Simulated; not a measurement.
Reactions of C$_{2}$H$_{5}$FS$_{2}$Si, SMILES `FC=C([SiH3])SS`.

Program: an electronic-structure code. Geometries: PBE0-D4/def2-TZVP. ΔE: electronic, gas phase. CCSD(T)/CBS adds triple-zeta CCSD(T) − MP2 to the extrapolated MP2 energy (def2 sets, frozen cores). This one scheme is used for every species, atoms too. Double bonds are as drawn, so ΔE can hold a change between cis and trans. Functionals use def2-TZVPP. B3LYP here is the variant with VWN-RPA as its local correlation; programs differ in this. Open shells (•) are unrestricted, without spin–orbit coupling. Spin–orbit coupling would lower the free atoms: a little for C, F, S, Si. Each species was taken in one conformer, which may not be the lowest.

```json
{"reaction": "`F/C=C(\\[SiH3])SS` + H₂ → `C=C([SiH3])SS` + H–F", "CCSD(T)/CBS(def2) (eV)": "-1.05"}
{"reaction": "`F/C=C(\\[SiH3])SS` + H₂S → `F/C=C(\\[SiH3])S` + `SS`", "CCSD(T)/CBS(def2) (eV)": "0.25"}
{"reaction": "`F/C=C(\\[SiH3])SS` → 2 C• + F• + 5 H• + 2 S• + Si•", "CCSD(T)/CBS(def2) (eV)": "39.25"}
{"reaction": "`F/C=C(\\[SiH3])SS` + `C=N` → `C=N/C([SiH3])=C\\F` + `SS`", "CCSD(T)/CBS(def2) (eV)": "?"}
```

(1) Fill in the missing values. (An estimate is asked.)

Largest T1 diagnostic: 0.014, for `C=N/C([SiH3])=C\F`.

Answers

(1) The program gave: `F/C=C(\[SiH3])SS` + `C=N` → `C=N/C([SiH3])=C\F` + `SS`: +0.19 eV.

Wall-clock times of runs on species here (2 to 12 atoms): PBE0-D4/def2-TZVPP single point (9 runs), 0.05 to 4.4 s each; PBE0-D4/def2-TZVP relaxation (9 runs), 0.15 to 57 s each. They ran on 2 to 4 threads of various Arm Neoverse and Intel Xeon processors (where recorded). Some hosts were shared with other jobs. The program was a development build.
